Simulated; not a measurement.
Ionisation ladder of radium, from Ra XXIII to Ra XLIV. Each ion is in the ground configuration listed by NIST, and IE = E(next ion) - E(this ion). All-electron calculation, scalar-relativistic Kohn-Sham, LDA (Slater exchange, VWN5 correlation), spin-polarised, spherical densities, finite nucleus; open shells are filled with parallel spins first (spin-orbit coupling, left out, can overturn this in heavy ions); Fermi nuclear charge, rms radius 5.7211 fm. Program: a radial shooting solver on a logarithmic mesh with Libxc functionals.

species              configuration  E (hartree)  IE, Delta-SCF (eV)  -e(HOMO) (eV)     HOMO  <r> HOMO (bohr)  IE, NIST (eV)    kind  error (eV)
Ra XXIII    [Kr] 4d10 4f14 5s2 5p4  -24766.5006              623.35         609.32  5p down            0.747            630  theory        -6.7
Ra XXIV     [Kr] 4d10 4f14 5s2 5p3  -24743.5930              658.89         644.33    5p up            0.741            660  theory        -1.1
Ra XXV      [Kr] 4d10 4f14 5s2 5p2  -24719.3792              688.97         674.40    5p up            0.735            740  theory       -51.0
Ra XXVI     [Kr] 4d10 4f14 5s2 5p1  -24694.0600              718.95         704.49    5p up            0.729            770  theory       -51.1
Ra XXVII        [Kr] 4d10 4f14 5s2  -24667.6391              849.34         833.72       5s            0.669            860  theory       -10.7
Ra XXVIII       [Kr] 4d10 4f14 5s1  -24636.4264              884.62         868.90    5s up            0.665            900  theory       -15.4
Ra XXIX             [Kr] 4d10 4f14  -24603.9170              1027.1         999.20       4f            0.369            970  theory       +57.1
Ra XXX              [Kr] 4d10 4f13  -24566.1712              1084.2         1055.8  4f down            0.365           1040  theory       +44.2
Ra XXXI             [Kr] 4d10 4f12  -24526.3279              1142.3         1113.4  4f down            0.360           1110  theory       +32.3
Ra XXXII            [Kr] 4d10 4f11  -24484.3482              1201.5         1172.1  4f down            0.356           1180  theory       +21.5
Ra XXXIII           [Kr] 4d10 4f10  -24440.1944              1261.7         1231.8  4f down            0.352           1250  theory       +11.7
Ra XXXIV             [Kr] 4d10 4f9  -24393.8293              1322.8         1292.5  4f down            0.348           1320  theory        +2.8
Ra XXXV              [Kr] 4d10 4f8  -24345.2169              1384.9         1354.1  4f down            0.344           1390  theory        -5.1
Ra XXXVI             [Kr] 4d10 4f7  -24294.3220              1463.0         1431.2    4f up            0.339           1460  theory        +3.0
Ra XXXVII            [Kr] 4d10 4f6  -24240.5594              1528.0         1495.7    4f up            0.336           1530  theory        -2.0
Ra XXXVIII           [Kr] 4d10 4f5  -24184.4079              1593.9         1561.3    4f up            0.332           1610  theory       -16.1
Ra XXXIX             [Kr] 4d10 4f4  -24125.8315              1660.9         1627.8    4f up            0.329           1680  theory       -19.1
Ra XL                [Kr] 4d10 4f3  -24064.7949              1728.8         1695.2    4f up            0.326           1750  theory       -21.2
Ra XLI               [Kr] 4d10 4f2  -24001.2637              1797.6         1763.6    4f up            0.322           1820  theory       -22.4
Ra XLII              [Kr] 4d10 4f1  -23935.2041              1867.3         1832.9    4f up            0.319           1880  theory       -12.7
Ra XLIII                 [Kr] 4d10  -23866.5833              2226.6         2195.5       4d            0.340           2208  theory       +18.6
Ra XLIV                   [Kr] 4d9  -23784.7570              2292.4         2261.0  4d down            0.338           2271  theory       +21.4

Reference values: NIST Atomic Spectra Database (exp. = measured, semi-emp. = semi-empirical, theory = theoretical value adopted there). The ionisation energy per charge of the ion left behind rises most, in proportion, at Ra XLIII ([Kr] 4d10), from 44.459 to 51.782 eV. Open shells are spherical and high-spin; term and fine-structure splittings are not resolved. Spin-orbit splitting is averaged out at the scalar-relativistic level.

Time and hardware: 23 timed runs behind this took 0.18 to 0.26 s of wall time each (median 0.22 s), on one thread (processor not recorded).
